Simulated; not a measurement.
Born–Oppenheimer molecular dynamics of CH$_{7}$BFNO (12 atoms, charge 0, multiplicity 1). It starts at the highest image of a converged band, a first-order saddle point between two minima.

All numbers below come from an electronic-structure code, RKS PBE0/def2-SVP.

- ensemble: NVE (velocity Verlet)
- time step: 0.5 fs
- steps asked: 200
- starting velocities drawn for: 100 K
- seed: 5409

First frame:

```xyz
12
Properties=species:S:1:pos:R:3
B 0.107 0.457 0.052
O -0.165 -0.248 1.486
H -1.033 -0.673 1.464
C 1.494 0.013 -0.572
H 1.479 -1.056 -0.838
H 1.707 0.578 -1.494
H 2.339 0.167 0.119
F -1.032 0.232 -0.703
N 0.018 1.868 0.734
H 0.873 2.414 0.790
H -0.738 2.450 0.382
H -0.247 0.902 1.656
```

Q: What does the run give?

A: All steps were run.

```yaml
steps_done: 200
time_covered: 100 fs
mean_temperature_over_the_second_half: 329 K
spread_of_the_potential_energy_over_the_second_half: 10.1 meV per atom
mean_potential_energy_of_the_second_half_above_the_start: -24.7 meV per atom
```

The conserved energy stayed within 0.12 meV per atom of its start (net change 0.0011 meV per atom), so the integration is sound. The kinetic energy rose, since the run started high on the potential surface and went downhill. A run of 0.1 ps of so small a system gives no equilibrium averages. The orbitals stay closed-shell, which can raise the energy where a bond breaks towards radicals; this wasn't checked here.

Q: What happens to the structure?

A: Between its relaxed ends the band would form O2–H12 and break B1–O2, N9–H12. These pairs go: O2–H12 1.17 → 2.55 Å, B1–O2 1.62 → 1.49 Å, N9–H12 1.36 → 1.02 Å. In the last frame they stand as before the step (other bonds may differ from the relaxed reactants and products). It ends as one piece, CH7BFNO. Pairs count as bonded within 1.25 times the sum of covalent radii (0.12 Å more for H–H). This is one draw of velocities; another would differ in detail.

Q: How do temperature and energy run in time?

A: 
```json
{"time (fs)": "0", "T (K)": "100", "potential energy less start (eV)": "0.000", "conserved less start (meV/atom)": "0.00"}
{"time (fs)": "3", "T (K)": "59", "potential energy less start (eV)": "0.053", "conserved less start (meV/atom)": "0.03"}
{"time (fs)": "6", "T (K)": "24", "potential energy less start (eV)": "0.098", "conserved less start (meV/atom)": "0.03"}
{"time (fs)": "9", "T (K)": "46", "potential energy less start (eV)": "0.070", "conserved less start (meV/atom)": "0.02"}
{"time (fs)": "12", "T (K)": "69", "potential energy less start (eV)": "0.041", "conserved less start (meV/atom)": "0.01"}
{"time (fs)": "15", "T (K)": "68", "potential energy less start (eV)": "0.042", "conserved less start (meV/atom)": "0.04"}
{"time (fs)": "18", "T (K)": "141", "potential energy less start (eV)": "-0.053", "conserved less start (meV/atom)": "0.05"}
{"time (fs)": "21", "T (K)": "349", "potential energy less start (eV)": "-0.322", "conserved less start (meV/atom)": "-0.04"}
{"time (fs)": "24", "T (K)": "509", "potential energy less start (eV)": "-0.528", "conserved less start (meV/atom)": "-0.02"}
{"time (fs)": "27", "T (K)": "538", "potential energy less start (eV)": "-0.566", "conserved less start (meV/atom)": "0.00"}
{"time (fs)": "30", "T (K)": "584", "potential energy less start (eV)": "-0.627", "conserved less start (meV/atom)": "-0.06"}
{"time (fs)": "33", "T (K)": "562", "potential energy less start (eV)": "-0.596", "conserved less start (meV/atom)": "0.07"}
{"time (fs)": "36", "T (K)": "585", "potential energy less start (eV)": "-0.628", "conserved less start (meV/atom)": "-0.04"}
{"time (fs)": "39", "T (K)": "555", "potential energy less start (eV)": "-0.589", "conserved less start (meV/atom)": "-0.03"}
{"time (fs)": "42", "T (K)": "492", "potential energy less start (eV)": "-0.505", "conserved less start (meV/atom)": "0.06"}
{"time (fs)": "45", "T (K)": "451", "potential energy less start (eV)": "-0.454", "conserved less start (meV/atom)": "-0.06"}
{"time (fs)": "48", "T (K)": "340", "potential energy less start (eV)": "-0.311", "conserved less start (meV/atom)": "0.01"}
{"time (fs)": "51", "T (K)": "327", "potential energy less start (eV)": "-0.293", "conserved less start (meV/atom)": "0.06"}
{"time (fs)": "54", "T (K)": "431", "potential energy less start (eV)": "-0.429", "conserved less start (meV/atom)": "-0.09"}
{"time (fs)": "57", "T (K)": "337", "potential energy less start (eV)": "-0.307", "conserved less start (meV/atom)": "-0.01"}
{"time (fs)": "60", "T (K)": "181", "potential energy less start (eV)": "-0.105", "conserved less start (meV/atom)": "0.03"}
{"time (fs)": "63", "T (K)": "210", "potential energy less start (eV)": "-0.142", "conserved less start (meV/atom)": "-0.03"}
{"time (fs)": "66", "T (K)": "314", "potential energy less start (eV)": "-0.277", "conserved less start (meV/atom)": "-0.03"}
{"time (fs)": "69", "T (K)": "323", "potential energy less start (eV)": "-0.289", "conserved less start (meV/atom)": "-0.05"}
{"time (fs)": "72", "T (K)": "248", "potential energy less start (eV)": "-0.192", "conserved less start (meV/atom)": "-0.04"}
{"time (fs)": "75", "T (K)": "206", "potential energy less start (eV)": "-0.137", "conserved less start (meV/atom)": "0.00"}
{"time (fs)": "78", "T (K)": "255", "potential energy less start (eV)": "-0.201", "conserved less start (meV/atom)": "-0.01"}
{"time (fs)": "81", "T (K)": "344", "potential energy less start (eV)": "-0.316", "conserved less start (meV/atom)": "-0.05"}
{"time (fs)": "84", "T (K)": "386", "potential energy less start (eV)": "-0.370", "conserved less start (meV/atom)": "-0.08"}
{"time (fs)": "87", "T (K)": "308", "potential energy less start (eV)": "-0.268", "conserved less start (meV/atom)": "0.01"}
{"time (fs)": "90", "T (K)": "312", "potential energy less start (eV)": "-0.274", "conserved less start (meV/atom)": "-0.03"}
{"time (fs)": "93", "T (K)": "424", "potential energy less start (eV)": "-0.419", "conserved less start (meV/atom)": "-0.06"}
{"time (fs)": "96", "T (K)": "497", "potential energy less start (eV)": "-0.513", "conserved less start (meV/atom)": "-0.01"}
{"time (fs)": "99", "T (K)": "524", "potential energy less start (eV)": "-0.549", "conserved less start (meV/atom)": "-0.10"}
```

The run took 9.2 min on 2 threads of Arm Neoverse V2 (shared host), peak memory 0.22 GiB.
